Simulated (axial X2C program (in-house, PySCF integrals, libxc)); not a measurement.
**NaRa: cheaper levels and CCSD(T), with spin–orbit coupling**

All values were computed with an in-house relativistic program for diatomic molecules. Two-component (2c) means X2C with spin–orbit coupling and atomic mean-field two-electron Coulomb and Gaunt terms. Basis: Ra dyall-cv3z [15s17p11d7f1g], Na dyall-cv3z [9s8p5d2f] (cores contracted in-house); Gaussian nuclei, density fitting, unrestricted open shells. Masses: Ra 226.025 u, Na 22.990 u.

State: Ω = 1/2 (⟨Sz⟩ = 0.50, ⟨Lz⟩ = 0.00 at HF); fragments Ra + Na.

| level | Re (Å) | ωe (cm⁻¹) | De (eV) |
| --- | --- | --- | --- |
| PBE0 | 4.121 | 79.4 | 0.243 |
| CCSD | 4.263 | 65.5 | 0.132 |
| B3LYP | 4.161 | 71.2 | 0.157 |

Correlated methods: 11 electrons correlated (number of frozen shells: Ra 5 s, 4 p, 3 d, 1 f; Na 2 s, 1 p), 323 virtual spin orbitals or spinors in MP2, 90 natural virtuals in coupled cluster.

CCSD(T), same Hamiltonian and basis:

Re = 4.266 Å, ωe = 64.8 cm⁻¹, De = 0.13 eV; T1 = 0.043 (Lee–Taylor normalisation).

**Question.** Give the differences from CCSD(T) in the columns below.

**Answer.** 

```
level  ΔRe (Å)  Δωe (cm⁻¹)
 PBE0   -0.145        14.6
 CCSD   -0.003         0.7
B3LYP   -0.105         6.4
```

Occupations by symmetry block were frozen at the best pattern of an incomplete PBE0 search. De is counted from the lowest determinant-based energies of the atoms at the same level, without counterpoise correction. Density functionals use the spin component along the axis (collinear). CCSD and (T) use frozen natural virtuals with an MP2 correction for the truncation; (T) itself is uncorrected, so its De runs slightly low. The determinant is spin-polarised beyond a pure state at some levels (its spin-free form has ⟨S²⟩ too high), which makes Re and μ there less reliable. The T1 diagnostic is large, a sign of multireference character. With the outer-core shells frozen, correlated bond lengths of heavy atoms tend to come out a few hundredths of an ångström too long. The bond is weak, and without diffuse functions and with truncated virtuals even CCSD(T) can be tens of per cent off in De.

Time and hardware: 3 timed runs behind this (inputs of 2 atoms) took 9.3 to 44 s of wall time each, on one thread of Arm Neoverse V2. The hosts were shared with other jobs.
